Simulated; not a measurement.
Input (wB97X/def2-TZVPD):

Input:
```yaml
crystal:
  periodic: [false, false, false]
  atoms:
    - {symbol: Nb, position_ang: [0.23377099, -0.07053266, 0.29820015]}
    - {symbol: O, position_ang: [1.81205364, -0.68853535, -0.16210776]}
    - {symbol: O, position_ang: [-0.49777101, -1.04272266, 1.56488074]}
    - {symbol: Cl, position_ang: [-1.18228658, 0.98481784, -1.37931706]}
basis:
  gaussian:
    orbitals: def2-TZVPD
hamiltonian:
  xc: {name: wB97X}
total_charge: -1
magnetization: {spin_polarized: true, initial_magnetization: 1}
```

Output:

```
Functional definition: wB97X
integrals: 0.12 GiB planned
999 factors; their error is unknown
integrals: 0.15 GiB planned
245 factors; integrals over basis functions are off by at most 2.8e-5 eV
mean field: 1.27 GiB planned
mean field evaluation 1: about -18163.5176 eV, gradient 5.0e1 eV
mean field evaluation 2: about -18087.8386 eV, gradient 1.6e2 eV
mean field evaluation 4: about -18173.9477 eV, gradient 3.7e0 eV
mean field evaluation 8: about -18174.0595 eV, gradient 3.1e-1 eV
mean field evaluation 16: about -18174.0990 eV, gradient 6.2e-3 eV
mean field evaluation 32: about -18173.9957 eV, gradient 1.7e0 eV
mean field -18174.09903467 eV, -667.8858206774 hartree, gradient 3.3e-5 eV, S^2 0.751875; 2 other end points of the search recorded, 0 dependent functions left out
reference -18174.09899737 eV, -667.8858193065 hartree; 24, 23 occupied and 142, 143 virtual orbitals, 999 factors
Total energy: -18174.09899737 eV, -667.8858193065 hartree
```
